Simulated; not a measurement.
Geometry optimisation, RKS r2SCAN/def2-SVP.

Input file:

```yaml
crystal:
  periodic: [false, false, false]
  atoms:
    - { symbol: C, position_ang: [-0.02923, 1.62748, -0.37764] }
    - { symbol: C, position_ang: [-0.02267, 0.15047, -0.51912] }
    - { symbol: Si, position_ang: [0.41092, -1.13485, 0.50952] }
    - { symbol: S, position_ang: [0.54171, -3.25822, 0.77738] }
    - { symbol: H, position_ang: [-0.46284, 2.02534, -1.29568] }
    - { symbol: H, position_ang: [-0.6372, 1.97706, 0.45712] }
    - { symbol: H, position_ang: [0.97414, 2.04326, -0.27694] }
    - { symbol: H, position_ang: [1.86847, -3.25196, 0.85035] }
basis:
  gaussian: { orbitals: def2-SVP }
hamiltonian:
  xc: r2scan
relax:
  f_tol: 0.015
  max_steps: 40
```

Run as:

```bash
$ dft run input.yaml --threads 2 --pin off --max-ram 3072MiB --backend cpu --events-out ev --progress --plain --runs-dir out
```

Question: Where does it end, and by what steps?

Answer: The run converged. After 12 steps the energy has fallen by 0.442 eV; Si3 moved furthest, 0.77 Å.

```
step  energy less start (eV)  largest force component (eV/Å)  accepted
   0                  0.0000                           1.093       yes
   1                 -0.1376                           0.754       yes
   2                 -0.2112                           1.045       yes
   3                 -0.2580                           1.204       yes
   4                 -0.3263                           0.390       yes
   5                 -0.3829                           0.678       yes
   6                 -0.4246                           0.207       yes
   7                 -0.3664                           0.687        no
   8                 -0.4392                           0.198       yes
   9                 -0.4257                           0.551        no
  10                 -0.4414                           0.042       yes
  11                 -0.4407                           0.090        no
  12                 -0.4416                           0.013       yes
```

```xyz
8
Properties=species:S:1:pos:R:3
C -0.109 1.596 -0.344
C 0.274 0.244 -0.002
Si 1.143 -1.002 0.719
S 0.485 -2.986 0.221
H -0.444 1.622 -1.401
H -0.905 2.034 0.287
H 0.769 2.271 -0.322
H 1.430 -3.601 0.968
```

The run took 55 s on 2 CPU threads of a shared host.
